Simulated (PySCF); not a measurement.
The numbers are results of PBE-D3(BJ)/def2-TZVP // B3LYP-D3(BJ)/def2-TZVP (PySCF), not measurements. All species are isolated molecules in the gas phase. One relaxed conformer stands for a flexible species; it need not be the lowest. Delta-SCF ions had no search for a lower state. Excitations are Tamm–Dancoff values on a coarser integration grid. The basis has no diffuse functions, so Rydberg states are missing or too high.

Reference species (SMILES): `NC(=B)N` (N–C–N–H torsion -64°, N–C–N–H torsion -64°) (neutral, multiplicity 1).

```yaml
HOMO: -3.97 eV
vertical ionisation energy (Delta-SCF): 7.11 eV
T1 excitation (TDA): 0.99 eV
LUMO: -2.49 eV
```

Changed species: `C=NBN` (C–N–B–N torsion -91°, N–B–N–H torsion -173°).

### Question
What does the change do to the HOMO, vertical ionisation energy (Delta-SCF), T1 excitation (TDA) and LUMO?

### Answer
the HOMO decreases by 1.46 eV, to -5.43 eV; the vertical ionisation energy (Delta-SCF) rises by 1.61 eV, to 8.72 eV; the T1 excitation (TDA) increases by 2.45 eV, to 3.44 eV; the LUMO goes up by 0.85 eV, to -1.64 eV.
